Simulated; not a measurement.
Question: Species: Es XX. Configuration: [Hg]. Calculated with a radial shooting solver on a logarithmic mesh with Libxc functionals: Dirac Kohn-Sham, BLYP, spin-unpolarised, spherical densities, finite nucleus; Fermi nuclear charge, rms radius 5.85 fm (estimated from 0.836 A^(1/3) + 0.57 fm). Some entries of the table are withheld. Estimate them.

| orbital | occ. | eigenvalue (eV) | <1/r> (bohr^-1) | <r> (bohr) |
|---|---|---|---|---|
| 1s1/2 | 2 | -139014.9 | 140.6 | 0.01220 |
| 2s1/2 | 2 | -27053.69 | 36.18 | 0.05032 |
| 2p1/2 | 2 | (1) | (2) | 0.04025 |
| 2p3/2 | 4 | (3) | (4) | 0.05148 |
| 3s1/2 | 2 | -7297.575 | 13.05 | 0.1315 |
| 3p1/2 | 2 | -6902.034 | 12.97 | 0.1229 |
| 3p3/2 | 4 | -5598.480 | 9.943 | 0.1429 |
| 3d3/2 | 4 | -4973.433 | 9.846 | 0.1227 |
| 3d5/2 | 6 | -4721.059 | 9.285 | 0.1285 |
| 4s1/2 | 2 | -2237.396 | 5.609 | (5) |
| 4p1/2 | 2 | -2053.357 | 5.506 | 0.2803 |
| 4p3/2 | 4 | -1699.453 | 4.467 | 0.3186 |
| 4d3/2 | 4 | -1407.930 | 4.297 | 0.3122 |
| 4d5/2 | 6 | -1344.573 | 4.099 | 0.3232 |
| 4f5/2 | 6 | (6) | 3.864 | 0.3055 |
| 4f7/2 | 8 | (7) | 3.790 | 0.3107 |
| 5s1/2 | 2 | -815.6784 | 2.589 | 0.5687 |
| 5p1/2 | 2 | -738.5981 | (8) | 0.5831 |
| 5p3/2 | 4 | -641.9060 | (9) | 0.6532 |
| 5d3/2 | 4 | -525.5414 | 1.938 | 0.6949 |
| 5d5/2 | 6 | -509.7902 | 1.868 | 0.7149 |
| 6s1/2 | 2 | -393.9314 | 1.339 | 1.050 |
| 6p1/2 | 0 | -362.2566 | 1.277 | 1.095 |
| 6p3/2 | 0 | -330.2010 | 1.133 | 1.199 |
| 7s1/2 | 0 | -237.6084 | 0.8170 | 1.706 |

Answer: 
(1) 2p1/2 eigenvalue (eV): -26207.39
(2) 2p1/2 <1/r> (bohr^-1): 36.24
(3) 2p3/2 eigenvalue (eV): -20657.73
(4) 2p3/2 <1/r> (bohr^-1): 24.82
(5) 4s1/2 <r> (bohr): 0.2835
(6) 4f5/2 eigenvalue (eV): -961.3539
(7) 4f7/2 eigenvalue (eV): -943.7493
(8) 5p1/2 <1/r> (bohr^-1): 2.489
(9) 5p3/2 <1/r> (bohr^-1): 2.112

The calculation behind this took 0.16 s (wall time) on one thread (processor not recorded).
